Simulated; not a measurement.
Reactions of FH4N2OTa, SMILES `[NH]=[Ta]([NH2])([OH])[F]`.

Isolated molecules relaxed with PBE0-D4/def2-TZVP; ΔE leaves out vibrations. CBS: MP2 limit from def2 TZ/QZ plus the TZ coupled-cluster correction, frozen cores. This one scheme is used for every species. Elements past krypton have def2 core potentials. For Ta outer-core shells are correlated without core-valence functions, which leaves a few kJ/mol of doubt a bond. One conformer a species, not always the lowest.

Problem. Order these by ΔE at CCSD(T)/CBS, lowest first. (Best estimate.)
A. `[NH]=[Ta]([NH2])([OH])[F]` + NH₃ → `[NH]=[Ta]([NH2])([NH2])[OH]` + H–F
B. `[NH]=[Ta]([NH2])([OH])[F]` + H₂O → `[NH]=[Ta]([NH2])([OH])[OH]` + H–F
C. `[NH]=[Ta]([NH2])([OH])[F]` + `C[SiH2]N[SiH2]Cl` → `[NH]=[Ta]([NH2])([OH])[Cl]` + `C[SiH2]N[SiH2]F`
D. `[NH]=[Ta]([NH2])([OH])[F]` + H–F → `[NH]=[Ta]([NH2])([F])[F]` + H₂O
E. `[NH]=[Ta]([NH2])([OH])[F]` + HCl → `[NH]=[Ta]([NH2])([OH])[Cl]` + H–F
F. `[NH]=[Ta]([NH2])([OH])[F]` + H–F → `[NH]=[Ta]([OH])([F])[F]` + NH₃
G. `[NH]=[Ta]([NH2])([OH])[F]` + `CCNCN` → `[NH]=[Ta]([NH2])([NH2])[OH]` + `CCNCF`
H. `[NH]=[Ta]([NH2])([OH])[F]` + `OCC(F)(F)F` → `[NH]=[Ta]([NH2])([OH])[OH]` + `FCC(F)(F)F`

Solution. F (-17.3 kcal/mol), C (-10.5 kcal/mol), D (-7.5 kcal/mol), E (-0.6 kcal/mol), B (+8.8 kcal/mol), H (+11.5 kcal/mol), G (+18.1 kcal/mol), A (+21.1 kcal/mol).

Largest T1 diagnostic: 0.019, for `[NH]=[Ta]([OH])([F])[F]`.

Wall times of runs on species here (2 to 15 atoms): PBE0-D4/def2-TZVP relaxation (16 runs), 0.65 to 60 s each; PBE0-D4/def2-TZVP vibrational analysis (14 runs), 0.8 s to 4.7 min each. They ran on 2 to 4 threads of various AMD EPYC, Arm Neoverse and Intel Xeon processors (where recorded). Some hosts were shared with other jobs. The program was a development build.
